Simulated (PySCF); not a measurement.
C2H3S, doublet, geometry from GFN2-xTB. Base run: PySCF with HF/3-21G.

PySCF was given this input:
```python
from pyscf import gto, scf

mol = gto.M(
    atom='''
C     0.05294100   -0.72357840   -0.77568242
S    -0.04899591   -0.07457410    0.80861060
C    -0.03531601    0.72953333   -0.83481913
H     0.83595114   -1.37166937   -1.11628781
H     0.82720979    1.35163118   -1.06004096
H    -0.98497645    1.17749431   -1.09843144
''',
    basis='3-21g',
    spin=1,
    verbose=4,
)

mf = scf.UHF(mol)
mf.kernel()
```

Each row names what was changed in the base input (with any setting that the change needs).

```csv
change,ΔE vs base (mEh),SCF cycles,<S^2>,outcome
base,0.000,15,0.766,converged
damp = 0.5; diis_start_cycle = 5,0.000,17,0.766,converged
level_shift = 0.3 (with mf.max_cycle = 100),0.000,17,0.766,converged
DIIS = EDIIS,-,50,-,not converged
solver = newton,0.000,-,0.766,converged
conv_tol = 1e-11,0.000,17,0.766,converged
diis = off (with mf.max_cycle = 100),0.000,29,0.766,converged
diis = off; damp = 0.6 (with mf.diis_start_cycle = 200; with mf.max_cycle = 150),0.000,69,0.766,converged
diis_space = 20,0.000,14,0.766,converged
init_guess = mod_huckel,0.000,15,0.766,converged
conv_tol_grad = 1e-3,0.000,15,0.766,converged
diis_space = 12,0.000,14,0.766,converged
init_guess = 1e,0.000,17,0.766,converged
```

Open shells are given as the SCF converged; they aren't shown to be the lowest states, and a large step between rows can be another state.
